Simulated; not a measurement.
Species: Tm I. Configuration: [Xe] 4f13 6s2. All-electron calculation, scalar-relativistic Kohn-Sham, LDA (Slater exchange, Perdew-Wang correlation), spin-polarised, spherical densities, finite nucleus; open shells are filled with parallel spins first (spin-orbit coupling, left out, can overturn this in heavy ions); Fermi nuclear charge, rms radius 5.2256 fm. Program: a radial shooting solver on a logarithmic mesh with Libxc functionals.

Normalised radial functions P(r) = r R(r), r in bohr:

| r | 5p up | 6s up | 6s down |
|---|---|---|---|
| 0.0007287 | 0.0007 | 0.0110 | 0.0109 |
| 0.0009955 | 0.0012 | 0.0141 | 0.0140 |
| 0.00136 | 0.0020 | 0.0179 | 0.0179 |
| 0.001843 | 0.0034 | 0.0225 | 0.0224 |
| 0.002518 | 0.0057 | 0.0279 | 0.0277 |
| 0.00344 | 0.0097 | 0.0338 | 0.0337 |
| 0.0047 | 0.0162 | 0.0398 | 0.0396 |
| 0.006421 | 0.0269 | 0.0447 | 0.0445 |
| 0.008772 | 0.0438 | 0.0467 | 0.0465 |
| 0.01189 | 0.0688 | 0.0433 | 0.0431 |
| 0.01624 | 0.1048 | 0.0312 | 0.0310 |
| 0.02219 | 0.1504 | 0.0079 | 0.0079 |
| 0.03031 | 0.1969 | -0.0251 | -0.0250 |
| 0.04141 | 0.2221 | -0.0588 | -0.0586 |
| 0.05657 | 0.1897 | -0.0735 | -0.0732 |
| 0.07667 | 0.0699 | -0.0475 | -0.0473 |
| 0.1047 | -0.1312 | 0.0239 | 0.0238 |
| 0.1431 | -0.3005 | 0.0959 | 0.0955 |
| 0.1955 | -0.2540 | 0.0861 | 0.0858 |
| 0.2671 | 0.0750 | -0.0340 | -0.0338 |
| 0.3649 | 0.4285 | -0.1485 | -0.1479 |
| 0.4945 | 0.3896 | -0.0949 | -0.0947 |
| 0.6756 | -0.1257 | 0.1128 | 0.1121 |
| 0.9229 | -0.7176 | 0.2529 | 0.2522 |
| 1.261 | -0.9448 | 0.1473 | 0.1484 |
| 1.723 | -0.7517 | -0.1533 | -0.1503 |
| 2.334 | -0.4091 | -0.4405 | -0.4375 |
| 3.189 | -0.1460 | -0.5647 | -0.5635 |
| 4.357 | -0.0320 | -0.4823 | -0.4832 |
| 5.952 | -0.0037 | -0.2827 | -0.2844 |
| 8.132 | -0.0002 | -0.1068 | -0.1079 |
| 11.11 | 0.0000 | -0.0235 | -0.0239 |

5p up: eigenvalue -27.203 eV, 3 radial nodes at r = 0.0862, 0.252, 0.635 bohr, <r> = 1.47 bohr, 90 % of the charge inside 2.18 bohr. 6s up: eigenvalue -4.044 eV, 5 radial nodes at r = 0.0241, 0.0957, 0.248, 0.577, 1.49 bohr, <r> = 3.91 bohr, 90 % of the charge inside 5.84 bohr. 6s down: eigenvalue -4.020 eV, 5 radial nodes at r = 0.0241, 0.0957, 0.248, 0.577, 1.49 bohr, <r> = 3.92 bohr, 90 % of the charge inside 5.86 bohr.

The run behind this took 1.8 s of wall time on one thread (processor not recorded).
